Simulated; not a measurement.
The numbers below are computed, except where a source is named.
Po21+, 63 electrons, occupied as [Xe] 4f7 6s2 (not the ground configuration).

Code: a radial shooting solver on a logarithmic mesh with Libxc functionals. Model: scalar-relativistic Kohn-Sham, r2SCAN, spin-polarised, spherical densities, finite nucleus; open shells are filled with parallel spins first (spin-orbit coupling, left out, can overturn this in heavy ions); meta-GGA in the generalised Kohn-Sham scheme; Fermi nuclear charge, rms radius 5.5628 fm.

Energy parts (hartree):
| part | energy |
|---|---|
| total | -21964.4197 |
| kinetic | 25025.5167 |
| electron-nucleus | -53495.3729 |
| Hartree | 6880.6076 |
| exchange-correlation | -375.1710 |

Orbitals (lengths in bohr, moments of r in powers of bohr; <r^-3> diverges for s and p1/2; r(90%) holds 90 % of the orbital's charge):
orbital  occ.  eigenvalue (hartree)       <r^4>   <1/r>  r(90%)  <r^-3>
1s up       1             -3453.810   3.140e-07   105.2  0.0285       -
1s down     1             -3453.810   3.140e-07   105.2  0.0285       -
2s up       1             -644.8571  0.00004487   24.74   0.102       -
2s down     1             -644.8508  0.00004485   24.74   0.102       -
2p up       3             -553.7201  0.00003788   21.53  0.0975   32560
2p down     3             -553.7125  0.00003786   21.53  0.0975   32560
3s up       1             -176.0457    0.001589   9.182   0.247       -
3s down     1             -175.6395    0.001580   9.199   0.247       -
3p up       3             -149.9817    0.001791   8.256   0.255    7657
3p down     3             -149.5643    0.001779   8.272   0.255    7690
3d up       5             -124.1369    0.001375   7.719   0.240   910.5
3d down     5             -123.8185    0.001362   7.733   0.239   914.7
4s up       1             -58.72679     0.03048   4.082   0.514       -
4s down     1             -58.14073     0.03076   4.067   0.515       -
4p up       3             -49.84023     0.03922   3.694   0.549    2075
4p down     3             -49.28586     0.03973   3.679   0.550    2054
4d up       5             -39.92102     0.04684   3.378   0.576   229.1
4d down     5             -39.36869     0.04782   3.359   0.579   226.0
4f up       7             -29.38753     0.04754   3.085   0.581   51.82
4f down     0             -28.76451     0.04968   3.067   0.588   51.26
5s up       1             -24.99904      0.4145   1.999   0.982       -
5s down     1             -24.83018      0.4250   1.978   0.988       -
5p up       3             -21.79233      0.5642   1.817    1.06   619.4
5p down     3             -21.66132      0.5773   1.801    1.07   605.3
5d up       0             -17.98775      0.8075   1.633    1.17   65.62
5d down     0             -17.87282      0.8281   1.621    1.17   64.37
6s up       1             -13.63687       3.523   1.143    1.67       -
6s down     1             -13.55777       3.603   1.134    1.68       -
6p up       0             -12.23211       4.605   1.061    1.78   253.6
6p down     0             -12.16896       4.705   1.052    1.79   247.9
7s up       0              -8.24434       17.49  0.8003    2.48       -
7s down     0              -8.20841       17.81  0.7965    2.49       -

The highest occupied level is 6s down at -368.93 eV. The configuration is held as typed, so some empty levels lie below it. Summed over all electrons, <r^2> = 13.08 bohr^2, which gives a Langevin (diamagnetic) susceptibility term of -10.4 x 10^-6 cm^3/mol. The electron density at the nucleus is 3.493e+06 e/bohr^3 (large components only). The density falls to 0.001 e/bohr^3 at r = 2.21 bohr.

The calculation behind this took 0.25 s of wall time on one thread (processor not recorded).
